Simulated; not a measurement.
Species: hydrogen fluoride with 4 H2O, sum formula H9O4F, charge 0, multiplicity 1. 
Geometry from a B3LYP-D3(BJ)/def2-TZVP optimisation:
SMILES: F.O.O.O.O
```xyz
14

F      0.9727     1.3683    -1.4340
H     -0.0002     1.3593    -1.2700
O     -1.8006    -0.0199     1.3232
H     -1.1141    -0.7353     1.3400
H     -1.7328     0.4326     2.1693
O      2.0889    -0.8161    -0.3025
H      1.7377    -0.0358    -0.7789
H      2.9345    -0.5450     0.0671
O     -1.4388     1.2465    -0.9742
H     -1.6285     0.8231    -0.0925
H     -1.9799     2.0376    -1.0479
O      0.1688    -1.8392     1.3027
H     -0.0241    -2.7255     0.9824
H      0.9068    -1.4971     0.7425
```
Charge 0, spin multiplicity 1.

Wanted: atomisation energy (electronic, to ground-state atoms), in kcal/mol. Correlated levels leave the core frozen unless marked. Open shells are spin-unrestricted. Spin-orbit coupling is left out. No relativistic terms. The coupled-cluster limit lacks core correlation, which all-electron functionals hold. Basis-set limits of correlation are two-point, X^-3; Hartree-Fock from the larger set.

```tsv
level	program	atomisation energy (kcal/mol)	minus last row
HF/cc-pVTZ	unnamed code	741.1	-371.7
revPBE/def2-TZVPD	unnamed code	1074.6	-38.2
B3LYP-D3(BJ)/def2-TZVPD	unnamed code + dftd3	1099.9	-12.9
PBE0/STO-3G	unnamed code	1051.6	-61.2
PBE0-D3(BJ)/def2-TZVP	unnamed code + dftd3	1079.5	-33.3
r2SCAN0/def2-TZVPD	unnamed code	1065.8	-47.0
MP2/CBS(cc-pVTZ,cc-pVQZ)	unnamed code	1136.4	23.6
RI-MP2/cc-pVQZ	unnamed code	1122.2	9.4
CCSD/6-31G*	unnamed code	955.7	-157.1
CCSD(T)/CBS(cc-pVTZ,cc-pVQZ)	unnamed code	1112.8	0.0
```
